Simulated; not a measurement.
`CC(=O)[O][Ge]([F])([F])[F]` + H₂S → `[F][Ge]([F])([F])[SH]` + `CC(=O)O` at 400 K and 1 bar (ligand exchange at a Ge–O bond).

Isolated molecules relaxed with PBE0-D4/def2-TZVP; ΔE leaves out vibrations. CCSD(T)/CBS adds triple-zeta CCSD(T) − MP2 to the extrapolated MP2 energy (def2 sets, frozen cores). This one scheme is used for every species. For Ge outer-core shells are correlated without core-valence functions, which leaves a few kJ/mol of doubt a bond. Scalar relativity is left out up to krypton. One conformer a species, not always the lowest. Close contacts that the SMILES don't draw, and that count in the energies: Ge···O 2.15 Å in `CC(=O)[O][Ge]([F])([F])[F]`.

| species | CCSD(T)/CBS energy (Eh) | H − E (kJ/mol) | S (J/(mol·K)) |
| --- | --- | --- | --- |
| `CC(=O)[O][Ge]([F])([F])[F]` | -2603.90387 | 198.7 | 450.1 |
| H₂S | -398.97279 | 53.4 | 215.9 |
| `[F][Ge]([F])([F])[SH]` | -2774.00787 | 75.0 | 384.1 |
| `CC(=O)O` | -228.87529 | 185.0 | 309.7 |

H − E and S are ideal-gas, rigid-rotor, harmonic terms from PBE0-D4/def2-TZVP, for one conformer and one mirror image of each species. 1 Eh = 2625.50 kJ/mol, R = 8.31446 J/(mol·K).

**Question.** By hand: ΔE, ΔH, ΔS and ΔG.

**Answer.** ΔE = (-2774.00787) + (-228.87529) − (-2603.90387) − (-398.97279) = -0.00650 Eh = -17.1 kJ/mol. Δ(H − E) = 75.0 + 185.0 − 198.7 − 53.4 = 7.9, so ΔH = -9.2 kJ/mol. ΔS = 384.1 + 309.7 − 450.1 − 215.9 = 27.8 J/(mol·K). ΔG = -9.2 − 400 × (27.8)/1000 = -20.3 kJ/mol.

**Question.** By hand: the equilibrium constant, and the temperature at which ΔG would vanish if ΔH and ΔS stayed fixed.

**Answer.** log₁₀ K = −ΔG/(RT ln 10) = 2.7. ΔH and −TΔS have one sign here, so there is no such temperature.

TΔS isn't small against ΔH here. A doubt of 5 kJ/mol in ΔE shifts log₁₀ K by 0.7 here. Other conformers and mirror images would add mixing entropy, several J/(mol·K) or more a flexible species. These are equilibria of isolated gas molecules and say nothing of rates. Largest T1 diagnostic: 0.015 (customary marks: 0.02 for closed shells, 0.045 for open ones).

Wall-clock times of runs on species here (3 to 11 atoms): PBE0-D4/def2-TZVP relaxation (4 runs), 0.6 to 41 s each on 2 to 4 threads, plus one NVIDIA H100 GPU for one of the runs; PBE0-D4/def2-TZVP vibrational analysis (4 runs), 2.9 s to 2.4 min each on 2 to 4 threads, plus one NVIDIA H100 GPU for one of the runs. They ran on AMD EPYC 7R13 or Arm Neoverse V2 (where recorded). Some hosts and some GPUs were shared with other jobs. The program was a development build.
